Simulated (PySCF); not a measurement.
Delta-SCF ions had no search for a lower state. Excitations are Tamm–Dancoff values on a coarser integration grid. The basis has no diffuse functions, so Rydberg states are missing or too high.

Cartesian coordinates (Å):
```xyz
19

C      2.8511    -0.5589     0.2002
B      1.5269     0.2506     0.0531
C      1.3409     1.8148     0.0021
C      0.0143     2.0682    -0.0746
C     -0.8036     0.8298    -0.0846
C     -2.1786     0.6952    -0.1539
C     -2.7295    -0.6012    -0.1504
C     -1.9112    -1.7197    -0.0798
C     -0.5120    -1.5687    -0.0100
C      0.0454    -0.3015    -0.0112
H      3.7007    -0.0972    -0.3266
H      3.1158    -0.5328     1.2758
H      2.7725    -1.6187    -0.0833
H      2.0899     2.6101     0.0198
H     -0.4483     3.0601    -0.1254
H     -2.8312     1.5707    -0.2105
H     -3.8140    -0.7255    -0.2049
H     -2.3543    -2.7185    -0.0791
H      0.1254    -2.4569     0.0435
```
Charge 0, spin multiplicity 1.

Q: Give the S1–T1 gap (TDA), adiabatic ionisation energy (no zero-point term), hole reorganisation energy (four-point), LUMO, HOMO, T1 excitation (TDA), S1 oscillator strength and vertical ionisation energy (Delta-SCF) at the level PySCF 2.14.0 with PBE0-D3(BJ)/def2-TZVP // PBE0-D3(BJ)/def2-SVP.

A: 
```yaml
S1–T1 gap (TDA): 0.92 eV
adiabatic ionisation energy (no zero-point term): 7.89 eV
hole reorganisation energy (four-point): 0.332 eV
LUMO: -2.34 eV
HOMO: -6.38 eV
T1 excitation (TDA): 2.07 eV
S1 oscillator strength: 0.010
vertical ionisation energy (Delta-SCF): 8.04 eV
```
